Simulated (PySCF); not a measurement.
**Computed structure and properties of Ra(NO2)2**

System: Ra(NO2)2 (singlet); start: template (D2d). Method: PySCF 2.14.0, RKS BP86, Ra CRENBL with ECP78, O def2-SVP, N def2-SVP; non-relativistic Hamiltonian with scalar-relativistic core potentials where named; density fitting; no spin-orbit coupling.

Input of the relaxation:

```python
mol = gto.M(atom='''
Ra    -0.00000     0.00000    -0.00000
O      0.74950     0.74950     2.62400
O     -0.74950    -0.74950     2.62400
N     -0.00000     0.00000     3.31400
O      0.74950    -0.74950    -2.62400
O     -0.74950     0.74950    -2.62400
N      0.00000    -0.00000    -3.31400''',
    basis={'Ra': 'CRENBL', 'O': 'def2-SVP', 'N': 'def2-SVP'},
    ecp={'Ra': 'CRENBL'},
    charge=0, spin=0)
mf = dft.RKS(mol, xc='B88,P86')
mf.grids.atom_grid = (50, 194)
mf = mf.density_fit()  # fitting sets: Ra AutoAux, O def2-universal-JKFIT, N def2-universal-JKFIT
mf.conv_tol = 1e-08; mf.max_cycle = 55
mf.kernel(dm0)  # dm0: converged density of the start geometry
# quasi-Newton relaxation in Cartesian coordinates to a largest gradient under 0.00045 Eh/bohr, steps kept in the point group
```

Run from Python with OMP_NUM_THREADS=2; the lines above give its settings. Where DIIS fails, smearing, a level shift and second-order steps follow.
It took 19 s on 2 threads of Arm Neoverse V2, with other jobs on the host, from the converged density of the start.

Course of the relaxation:

```json
{"step": "0", "energy above end (eV)": "0.1022", "largest force component within the symmetry (eV/Å)": "0.547"}
{"step": "1", "energy above end (eV)": "0.0529", "largest force component within the symmetry (eV/Å)": "0.276"}
{"step": "2", "energy above end (eV)": "0.0284", "largest force component within the symmetry (eV/Å)": "0.165"}
{"step": "3", "energy above end (eV)": "0.0001", "largest force component within the symmetry (eV/Å)": "0.034"}
{"step": "4", "energy above end (eV)": "0.0000", "largest force component within the symmetry (eV/Å)": "0.004"}
```

Relaxed geometry (D2d):

```xyz
7

Ra    0.0000    0.0000    0.0000
O     0.7621    0.7621    2.5191
O    -0.7621   -0.7621    2.5191
N     0.0000    0.0000    3.2059
O     0.7621   -0.7621   -2.5191
O    -0.7621    0.7621   -2.5191
N     0.0000    0.0000   -3.2059
```

| contact | Å |
| --- | --- |
| Ra1–O2 (NO2) | 2.740 |
| Ra1–O5 (NO2) | 2.740 |

On the finer grid (75, 302):

```yaml
HOMO: -4.90 eV
LUMO: -2.48 eV
Dipole_about_the_centre_of_mass: 0.00 D
Set_of_Mulliken_populations_of_Ra1_outside_the_core_potential: s 2.22, p 6.19, d 0.46
D3_BJ_dispersion_energy_not_in_the_energies: -0.245 eV
```

```
atom  Mulliken (e)  Löwdin (e)  spin (e)
 Ra1          1.14        0.87      0.00
  O2         -0.37       -0.27      0.00
  O3         -0.37       -0.27      0.00
  N4          0.16        0.11      0.00
  O5         -0.37       -0.27      0.00
  O6         -0.37       -0.27      0.00
  N7          0.16        0.11      0.00
```

On the grid (50, 194), as all that follows. Harmonic modes: 2 unstable but soft, so probably a saddle point, though modes this soft are near the noise (counted below −25 cm⁻¹); lowest -30 cm⁻¹ (negative: unstable), highest 1290 cm⁻¹, zero-point energy 0.482 eV.

Taking off one NO2 (charge -1, singlet; the rest: singlet) in vacuum, both parts rigid, costs 7.24 eV; the small basis without counterpoise inflates it. Most of it is the attraction of opposite charges; other ways to part are cheaper, and one spin state was tried for the rest.

Rigid scan of NO2 along the line from its metal:

```
distance to the donors' midpoint (Å)  energy (eV)
                                2.22        0.440
                                2.32        0.170
                                2.42        0.038
                                2.52        0.000
                                2.62        0.035
                                2.72        0.116
                                2.92        0.359
                                3.22        0.799
                                3.62        1.374
                                4.12        1.951
```

One start shape was tried, so this needn't be the lowest isomer.
